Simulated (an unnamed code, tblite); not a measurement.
Spin states of Ni(dadMe)(CCH)2 (C8H10N2Ni), formally d⁸, each relaxed with PBE0-D4/def2-SVP in the unnamed code. Electronic energies in the gas phase.

The xTB rows come from tblite.

Singlet geometry:

```xyz
21

Ni   -0.432    0.271    0.325
N     1.278    0.707   -0.486
C     1.930    1.988   -0.447
C     1.818   -0.283   -1.101
C     1.061   -1.525   -1.071
N    -0.056   -1.474   -0.438
C    -0.894   -2.639   -0.340
H     1.254    2.741   -0.875
H     2.893    1.980   -0.981
H     2.068    2.282    0.603
H     2.786   -0.206   -1.614
H     1.425   -2.438   -1.561
H    -0.459   -3.509   -0.856
H    -1.065   -2.861    0.723
H    -1.885   -2.396   -0.750
C    -2.031   -0.199    1.053
C    -3.099   -0.577    1.515
H    -4.041   -0.887    1.931
C    -0.719    1.925    1.024
C    -0.848    3.057    1.471
H    -0.985    4.044    1.875
```

Triplet geometry:

Cartesian coordinates in Å:
```
Ni 0.546 0.175 0.035
N -0.739 -0.708 1.164
C -0.556 -1.166 2.513
C -1.899 -0.863 0.533
C -1.971 -0.379 -0.779
N -0.872 0.190 -1.267
C -0.835 0.719 -2.602
H 0.262 -1.902 2.571
H -1.479 -1.629 2.899
H -0.272 -0.333 3.176
H -2.749 -1.347 1.027
H -2.881 -0.460 -1.385
H -1.805 0.577 -3.107
H -0.593 1.793 -2.593
H -0.050 0.227 -3.197
C 1.799 1.014 -1.036
C 2.576 1.568 -1.793
H 3.271 2.056 -2.451
C 1.920 0.180 1.272
C 2.780 0.153 2.134
H 3.548 0.135 2.886
```

Run but left out: HF/STO-3G (singlet: restricted singlet, unstable in another Hartree–Fock run and untested here); HF/def2-SVP, MP2/def2-SVP (singlet: restricted singlet, unstable towards broken spin symmetry).

Only these spin states were relaxed.

```
              level  triplet − singlet (kJ/mol)  lowest of these                                  remarks
           GFN1-xTB                       134.4          singlet                                        –
           GFN2-xTB                       135.7          singlet                                        –
   PBE-D4/def2-TZVP                       119.2          singlet  restricted SCF unstable in HF (singlet)
revPBE-D4/def2-TZVP                       117.1          singlet  restricted SCF unstable in HF (singlet)
r2SCAN-D4/def2-TZVP                       108.8          singlet  restricted SCF unstable in HF (singlet)
   B97M-V/def2-TZVP                       113.5          singlet  restricted SCF unstable in HF (singlet)
  PBE0-D4/def2-TZVP                       101.3          singlet  restricted SCF unstable in HF (singlet)
```

```
  state  donor atoms  mean metal–ligand distance (Å)  range (Å)
singlet            4                           1.880  1.82–1.94
triplet            4                           1.887  1.85–1.92
```

⟨S²⟩ at PBE0-D4/def2-TZVP: singlet 0.00 (pure 0.00), triplet 2.03 (pure 2.00).

Change of the triplet − singlet gap on mixing in exact exchange, in kJ/mol: PBE to PBE0 (25 % exact exchange) -18.0.

The xTB methods have no spin-polarisation term.

Wall time of the runs with 21 atoms in the input: PBE-D4/def2-TZVP single point in the unnamed code (2 runs), 3.2 to 10 s each on 4 threads; revPBE-D4/def2-TZVP single point in the unnamed code (2 runs), 3.1 to 11 s each on 4 threads; PBE0-D4/def2-SVP relaxation in the unnamed code (2 runs), 17 to 32 s each on 4 threads; r2SCAN-D4/def2-TZVP single point in the unnamed code (2 runs), 6.5 to 65 s each on 4 threads; B97M-V/def2-TZVP single point in the unnamed code (2 runs), 12 to 69 s each on 4 threads; PBE0-D4/def2-TZVP single point in the unnamed code (2 runs), 11 s to 2.6 min each on 4 threads. They ran on AMD EPYC 9R45. The hosts were shared, and the unnamed code was a development build.
